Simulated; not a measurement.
Single points on In(NMe2Et)H3 (C₄H₁₄InN).

```yaml
crystal:
  periodic: [false, false, false]
  atoms:
    - {symbol: In, position_ang: [0.417404, -0.077488, -2.232372]}
    - {symbol: N, position_ang: [0.412723, -0.068561, 0.177240]}
    - {symbol: C, position_ang: [1.488411, -0.980577, 0.587205]}
    - {symbol: C, position_ang: [0.710536, 1.293594, 0.635599]}
    - {symbol: C, position_ang: [-0.873856, -0.568409, 0.713556]}
    - {symbol: C, position_ang: [-2.090967, 0.246834, 0.316582]}
    - {symbol: H, position_ang: [1.566293, -1.031094, 1.691362]}
    - {symbol: H, position_ang: [2.445464, -0.635431, 0.172353]}
    - {symbol: H, position_ang: [1.284415, -1.989362, 0.199110]}
    - {symbol: H, position_ang: [-0.043445, 1.997132, 0.259273]}
    - {symbol: H, position_ang: [0.739768, 1.346247, 1.742566]}
    - {symbol: H, position_ang: [1.689897, 1.600557, 0.240610]}
    - {symbol: H, position_ang: [-0.984081, -1.600645, 0.343470]}
    - {symbol: H, position_ang: [-0.795275, -0.626054, 1.820713]}
    - {symbol: H, position_ang: [-2.996685, -0.262811, 0.678229]}
    - {symbol: H, position_ang: [-2.171587, 0.344163, -0.777011]}
    - {symbol: H, position_ang: [-2.085724, 1.256418, 0.754363]}
    - {symbol: H, position_ang: [2.153763, -0.014485, -2.380891]}
    - {symbol: H, position_ang: [-0.479517, 1.384553, -2.537092]}
    - {symbol: H, position_ang: [-0.387538, -1.614591, -2.404846]}
basis:
  gaussian: {orbitals: STO-3G}
hamiltonian: {xc: hf}
scf: {omitted_lower_state_checks: [starts]}
output: {orbitals: {seedname: orbitals}}
```

The file start.molden holds the orbitals of an earlier run on this structure, at another level or in another basis.

```sh
$ dft run in.yaml --threads 2 --pin off --events-out ev --progress --plain --max-ram 32768MiB --backend cuda --devices 0, --max-vram 18GiB
```

It prints (some lines left out):

```
Functional definition: HF
931 factors; integrals over basis functions are off by at most 5.3e-5 eV
mean field evaluation 1: about -160392.4827 eV, gradient 2.0e1 eV
mean field evaluation 2: about -160392.8536 eV, gradient 2.0e1 eV
mean field evaluation 4: about -160394.6478 eV, gradient 1.4e0 eV
mean field evaluation 8: about -160394.6573 eV, gradient 3.2e-2 eV
mean field -160394.65731094 eV, -5894.3949367735 hartree, gradient 1.1e-5 eV, S^2 0.000000; 0 other end points of the search recorded, 0 dependent functions left out
reference -160394.65731094 eV, -5894.3949367735 hartree; 47, 47 occupied and 19, 19 virtual orbitals, 931 factors
Total energy: -160394.65731094 eV, -5894.3949367735 hartree
Checks for a lower state left out: starts
```

Hardware: 2 threads of AMD EPYC 7R13 on a shared host and a share (18 GiB) of an NVIDIA H100 80GB HBM3. Wall time 10 s, peak host memory 0.75 GiB.

First input, but with `gaussian: {orbitals: def2-TZVP, initial_orbitals: start.molden}`, `hamiltonian: {xc: r2scan, dispersion: d4}` (abridged; 10 s):

```
Functional definition: r2SCAN
mean field -11040.14535032 eV, -405.7178583451 hartree, gradient 7.1e-6 eV, S^2 0.000000
Total energy: -11040.28145747 eV, -405.7228601903 hartree
Checks for a lower state left out: starts
```

As the first input, with `gaussian: {orbitals: def2-TZVP, initial_orbitals: start.molden}`, `hamiltonian: {xc: {name: B97M-V}}` (abridged; 11 s):

```
Functional definition: B97M-V
mean field -11042.03895148 eV, -405.7874469042 hartree, gradient 2.0e-5 eV, S^2 0.000000
Total energy: -11042.03905190 eV, -405.7874505943 hartree
Checks for a lower state left out: starts
```

The first input with `gaussian: {orbitals: def2-SVP, initial_orbitals: start.molden}`, `correlation: {method: ccsd_t}` and without the key `hamiltonian` (abridged; 19 s):

```
Functional definition: HF
mean field -10968.44244544 eV, -403.0828251924 hartree, gradient 1.7e-6 eV, S^2 0.000000
9 core orbitals not correlated: weight in the atoms' cores, before any rotation towards them, 1.000 or more for the frozen orbitals, at most 0.000 for the correlated occupied ones
second order -23.76259112 eV of doubles, -0.00000000 eV of singles
cycle   1  -25.29670971 eV  change    -1.5e0 eV  update   1.1e-1
cycle   2  -26.07559807 eV  change   -7.8e-1 eV  update   3.3e-2
cycle   3  -26.18629501 eV  change   -1.1e-1 eV  update   1.3e-2
cycle   4  -26.18402750 eV  change    2.3e-3 eV  update   3.4e-3
cycle   5  -26.18437076 eV  change   -3.4e-4 eV  update   1.3e-3
cycle   6  -26.18418445 eV  change    1.9e-4 eV  update   3.7e-4
cycle   7  -26.18401379 eV  change    1.7e-4 eV  update   1.5e-4
cycle   8  -26.18400456 eV  change    9.2e-6 eV  update   4.9e-5
perturbative correction -0.77897425 eV, -0.0286267756 hartree
Total energy: -10995.40542424 eV, -404.0736963874 hartree
Checks for a lower state left out: starts
```

As the first input, with `gaussian: {orbitals: def2-SVP, initial_orbitals: start.molden}`, `hamiltonian: {xc: pbe0, dispersion: d4}` (abridged; 11 s):

```
Functional definition: PBE0
mean field -11028.12140897 eV, -405.2759866506 hartree, gradient 5.5e-6 eV, S^2 0.000000
Total energy: -11028.55770123 eV, -405.2920200953 hartree
Checks for a lower state left out: starts
```

As the first input, with `gaussian: {orbitals: def2-TZVP, initial_orbitals: start.molden}`, `hamiltonian: {xc: pbe}`, `correlation: {method: rpa}` and without the key `output` (abridged; 19 s):

```
Functional definition: PBE
mean field -11033.45433154 eV, -405.4719679400 hartree, gradient 4.5e-6 eV, S^2 0.000000
9 core orbitals not correlated: weight in the atoms' cores, before any rotation towards them, 1.000 or more for the frozen orbitals, at most 0.000 for the correlated occupied ones
Total energy: -11026.59621727 eV, -405.2199368893 hartree
Checks for a lower state left out: starts
```

The first input with `gaussian: {orbitals: def2-TZVP, initial_orbitals: start.molden}`, `hamiltonian: {xc: pbe0, dispersion: d4}` (abridged; 11 s):

```
Functional definition: PBE0
mean field -11034.56989667 eV, -405.5129642027 hartree, gradient 2.3e-5 eV, S^2 0.000000
Total energy: -11035.00619991 eV, -405.5289980510 hartree
Checks for a lower state left out: starts
```

Geometry: r2SCAN-D4/def2-SVP.

In the def2 sets In takes a core potential, while STO-3G treats all electrons; there is no spin–orbit coupling. Correlated methods freeze 9 core orbitals; core or outer-core shells of In are correlated, in sets that lack core-valence functions.
